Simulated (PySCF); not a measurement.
C5H7FO2S.
Numbering: `[O:1]=[S:2]1(=[O:3])[CH:4]=[C:5]([CH2:6][F:7])[CH2:8][CH2:9]1`

Cartesian coordinates in Å at the GFN2-xTB level; atoms count from 1:
```xyz
16
C5H7FO2S angstrom
O     -2.2145    2.1134    0.0060
S     -1.5119    1.0496   -0.6521
O     -1.8145    0.8078   -2.0345
C      0.2595    1.1848   -0.4394
C      0.7432    0.0504    0.0265
C      2.1884   -0.2379    0.2987
F      2.9799    0.8412    0.0231
C     -0.2338   -1.0739    0.2807
C     -1.6392   -0.5034    0.3127
H      0.7993    2.0708   -0.7042
H      2.3443   -0.4884    1.3557
H      2.5439   -1.0656   -0.3279
H      0.0167   -1.5867    1.2121
H     -0.1342   -1.7994   -0.5315
H     -1.9513   -0.2107    1.3102
H     -2.3833   -1.1431   -0.1474
```

NICS is the negative of the GIAO shielding at a point without a nucleus: at the ring centre (0) and 1 Å above and below it (1); zz is the component along the ring normal. Level: GIAO PBE0/pcSseg-1 (PySCF, non-relativistic, gas phase) on the GFN2-xTB geometry, one conformer.

Ring bond lengths (Å), with Mayer bond orders in brackets: S2–C4 1.789 (0.85), C4–C5 1.318 (1.78), C5–C8 1.511 (1.01), C8–C9 1.517 (1.01), C9–S2 1.833 (0.87).

Q: What do the NICS probes read (ppm)?

A: 
```csv
ring,type,NICS(0),"NICS(1), two faces","NICS(1)zz, two faces",rms pucker (Å),"centre to ring atoms, mean (Å)"
S2–C4–C5–C8–C9,"5-membered ring with S; formal bonds 1 double, 4 single",-3.8,-3.7 / -2.8,-3.4 / -2.2,0.12,1.34
```

Q: What can be read from them?

A: 
- S2–C4–C5–C8–C9: mean NICS(1)zz -2.8 ppm, near zero. S2, C8, C9 have four or more neighbours, and the NICS criterion for π rings isn't applied.

Q: At the first NICS(1) probe listed for ring S2–C4–C5–C8–C9, 1 Å off the ring, how large is the induced field along the normal in 9.4 T applied along it?

A: NICSzz × B0 = -3.4 ppm × 9.4 T = -32 μT, against the applied field.

Run time: the PBE0/pcSseg-1 NMR shielding run behind this (16 atoms in its input) needed 77 s of wall time on one thread of Intel Xeon at 2.5 GHz, with a peak memory of 0.86 GiB. The host was shared, so the time is rough.
